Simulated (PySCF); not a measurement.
AgCl (SMILES [Cl][Ag]), singlet, at a GFN2-xTB geometry (such geometries of metal compounds can be far from the true shape) (core potentials on Ag). Base run: PySCF with B3LYP/def2-SVP.

The PySCF input:
```python
from pyscf import gto, scf, dft

mol = gto.Mole()
mol.atom = '''
    Ag   -0.000000   -0.000000   -0.587250
    Cl    0.000000    0.000000    1.623573
'''
mol.basis = 'def2-svp'
mol.ecp = {'Ag': 'def2-svp'}
mol.charge = 0
mol.spin = 0
mol.verbose = 5
mol.build()

mf = dft.RKS(mol)
mf.xc = 'b3lyp'
mf.kernel()
mf.analyze()
```

The base run was repeated with changes; each row names its change, and settings that it needs were set with it.

```json
[
 {"change": "base", "ΔE vs base (eV)": "0.00", "<S^2>": "0.000", "SCF cycles": "10", "dipole (D)": "4.66"},
 {"change": "charge = 2; multiplicity = 1", "ΔE vs base (eV)": "29.97", "<S^2>": "0.000", "SCF cycles": "11", "dipole (D)": "-"},
 {"change": "charge = 1; multiplicity = 4; reference = restricted open-shell", "ΔE vs base (eV)": "(withheld)", "<S^2>": "(withheld)", "SCF cycles": "13", "dipole (D)": "-"},
 {"change": "reference = unrestricted", "ΔE vs base (eV)": "0.00", "<S^2>": "0.000", "SCF cycles": "10", "dipole (D)": "4.66"},
 {"change": "charge = 0; multiplicity = 3; reference = restricted open-shell", "ΔE vs base (eV)": "3.10", "<S^2>": "2.000", "SCF cycles": "17", "dipole (D)": "0.15"},
 {"change": "charge = -1; multiplicity = 2; reference = restricted open-shell", "ΔE vs base (eV)": "-1.17", "<S^2>": "0.750", "SCF cycles": "12", "dipole (D)": "-"},
 {"change": "charge = 0; multiplicity = 5", "ΔE vs base (eV)": "10.46", "<S^2>": "6.003", "SCF cycles": "17", "dipole (D)": "4.35"},
 {"change": "charge = 1; multiplicity = 2", "ΔE vs base (eV)": "10.09", "<S^2>": "0.753", "SCF cycles": "13", "dipole (D)": "-"},
 {"change": "charge = -1; multiplicity = 2", "ΔE vs base (eV)": "-1.17", "<S^2>": "0.751", "SCF cycles": "12", "dipole (D)": "-"},
 {"change": "charge = 0; multiplicity = 3", "ΔE vs base (eV)": "(withheld)", "<S^2>": "(withheld)", "SCF cycles": "12", "dipole (D)": "(withheld)"},
 {"change": "charge = 1; multiplicity = 4", "ΔE vs base (eV)": "(withheld)", "<S^2>": "(withheld)", "SCF cycles": "15", "dipole (D)": "-"}
]
```

### Question
Some entries are withheld; supply them. Open-shell rows that name no reference are unrestricted, and the two triplet runs converged on different states.

### Answer

- charge = 1; multiplicity = 4; reference = restricted open-shell, ΔE vs base (eV): 14.68
- charge = 1; multiplicity = 4; reference = restricted open-shell, <S^2>: 3.750
- charge = 0; multiplicity = 3, ΔE vs base (eV): 3.14
- charge = 0; multiplicity = 3, <S^2>: 2.003
- charge = 0; multiplicity = 3, dipole (D): 1.19
- charge = 1; multiplicity = 4, ΔE vs base (eV): 14.64
- charge = 1; multiplicity = 4, <S^2>: 3.753

The unrestricted triplet (3.14 eV, 1.19 D) lies above the restricted open-shell one (3.10 eV, 0.15 D). For the same state an unrestricted energy cannot be the higher, so this run ended on a higher triplet, and the change in dipole reflects the change of state. Open shells are given as the SCF converged; they aren't shown to be the lowest states, and a large step between rows can be another state.

All states are at the same geometry, so the differences are vertical. Another spin state of an ion may lie lower. Anions depend strongly on diffuse functions, and one that lies above the neutral species isn't bound at this level. A row whose <S^2> is well above S(S+1) is a mixture of spin states.
